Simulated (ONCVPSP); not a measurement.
## Transferability test, ONCV potential for Li (Z = 3)

ONCVPSP 4.0.1 input, shortened (lines: element, Z, core and valence counts, functional; n l f; lmax; l rc ep ncon nbas qcut; lloc lpopt rc5 dvloc0; l nproj debl; icmod fcfact rcfact), PBEsol, scalar-relativistic:

```
  Li 3.00    0    2  -116133      upf
    1    0    2.00
    2    0    1.00
    2
    0    1.25    0.00    4    8   12.70
    1    1.00    0.24    4    8    9.60
    2    0.95    0.39    4    8   10.00
    4    5    0.80    1.00
    0    2    1.20
    1    1    1.50
    2    2    1.70
    0    0.00    0.00
```

Energies are relative to the spin-unpolarised reference configuration 1s2 2s1; without spin polarisation the order of configurations can differ from experiment.

```
valence configuration  charge  ΔE all-electron (eV)  error AE − PS (meV)
              1s2 2s0      +1                 5.187                 +0.2
            1s2 2s0.5    +0.5                 2.013                  0.0
          1s2 2s0 2p1       0                 1.761                 +0.3
              1s1 2s1      +1                67.777                 +729
```

Levels in the configuration 1s2 2s0 2p1:

```csv
level,all-electron (eV),pseudo (eV)
1s,-52.924,-52.896
2p,-1.538,-1.538
```

The ONCVPSP run behind this needed 3.5 s on one thread (processor not recorded).
